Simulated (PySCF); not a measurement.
From results back to the method.

Compound: CoCp(AsH3)2, C₅H₁₁As₂Co (singlet state).
Geometry (PBE0-D3(BJ)/def2-SVP, Å), atoms numbered from 1 in this order:
```xyz
19
C5H11As2Co angstrom
Co    -0.0039    0.0008   -0.0874
C      1.1192    0.4379    1.5615
C      0.7627   -0.9599    1.5822
C     -0.6426   -1.0436    1.5951
C     -1.1527    0.3029    1.5680
C     -0.0644    1.2196    1.6155
H      2.1385    0.8249    1.5657
H      1.4630   -1.7940    1.5897
H     -1.2406   -1.9533    1.6132
H     -2.2095    0.5718    1.5781
H     -0.1287    2.3048    1.6622
As     1.6222    0.0039   -1.5806
H      2.7779   -0.9873   -1.4913
H      2.5281    1.2159   -1.7920
H      1.3409   -0.2164   -3.0585
As    -1.6431    0.0137   -1.5652
H     -1.3790   -0.1892   -3.0488
H     -2.5567    1.2240   -1.7497
H     -2.7940   -0.9832   -1.4730
```

The closed-shell ground state was solved 3 times with PySCF (density fitting, gas phase), always in the pcSseg-1 (pcSseg-2 on Co) basis (295 functions), with these functionals: B3LYP, PBE and PBE0. The calculation is non-relativistic and has no spin–orbit coupling, an omission that weighs most on arsenic.

```
row  total energy (Eh)  HOMO (eV)  LUMO (eV)  dipole (D)
  P         -6050.0884      -3.45      -2.04        1.25
  Q         -6050.1713      -4.54      -0.46        1.75
  R         -6051.3254      -4.32      -0.82        1.60
```

Q: Which functional belongs to which row?

A: P = PBE, Q = PBE0, R = B3LYP. By rising HOMO–LUMO gap: PBE (GGA) 1.41 eV; B3LYP (global hybrid, 20 % exact exchange) 3.50 eV; PBE0 (global hybrid, 25 % exact exchange) 4.08 eV. Total energies of different functionals aren't bounds to one another; each is stationary for its own functional.

Wall times with 19 atoms in the input: PBE0/pcSseg-1 Co:pcSseg-2 NMR shielding, 53 s; B3LYP/pcSseg-1 Co:pcSseg-2 NMR shielding, 65 s; PBE/pcSseg-1 Co:pcSseg-2 NMR shielding, 1.7 min. They ran on 2 threads of AMD EPYC 9R45. The times give a sense of scale, and aren't a controlled comparison. The hosts were shared with other jobs, which can slow a run.
